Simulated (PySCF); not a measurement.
**Highest orbital energy against ionisation energy along the noble gases**

Calculated with PySCF 2.14, no spin-orbit coupling. Each cell gives −ε(HOMO) / ΔSCF in eV; NIST values include spin-orbit coupling, (s) semi-empirical, (t) theoretical.

| species | UHF | LDA | PBE | PBE0 | r2SCAN | NIST (lowest levels) |
| --- | --- | --- | --- | --- | --- | --- |
| He⁺ (x2c-TZVPPall, spin-free X2C) | 54.375 / 54.375 | 41.086 / 52.798 | 42.024 / 54.211 | 45.152 / 54.290 | 43.198 / 54.384 | 54.418 (t) |
| Ne⁺ (x2c-TZVPPall, spin-free X2C) | 42.087 / 39.266 | 31.217 / 41.408 | 31.224 / 41.124 | 34.207 / 40.992 | 32.009 / 41.120 | 40.963 |
| Ar⁺ (x2c-TZVPPall, spin-free X2C) | 27.636 / 26.367 | 21.608 / 27.829 | 21.557 / 27.605 | 23.352 / 27.613 | 21.997 / 27.662 | 27.630 |
| Kr⁺ (x2c-TZVPPall, spin-free X2C) | 24.228 / 23.252 | 19.187 / 24.632 | 19.053 / 24.326 | 20.620 / 24.366 | 19.478 / 24.450 | 24.360 |
| Xe⁺ (x2c-TZVPPall, spin-free X2C) | 20.903 / 20.100 | 16.821 / 21.413 | 16.636 / 21.081 | 17.965 / 21.124 | 16.983 / 21.125 | 20.975 (s) |
| Rn⁺ (x2c-TZVPPall, spin-free X2C) | 19.587 / 18.863 | 15.819 / 20.189 | 15.613 / 19.840 | 16.865 / 19.884 | 15.914 / 19.829 | 18.99 ± 0.06 (t) |

Q: How far is −ε(HOMO) from ΔSCF on average for each method, and why?

A: UHF 1.10 eV; LDA -7.09 eV; PBE -7.01 eV; PBE0 -5.02 eV; r2SCAN -6.50 eV. Hartree-Fock orbital energies lack relaxation and so exceed the ΔSCF value; semilocal functionals have convex E(N) from self-interaction, so their HOMO lies far too high; exact exchange moves hybrids part of the way back.
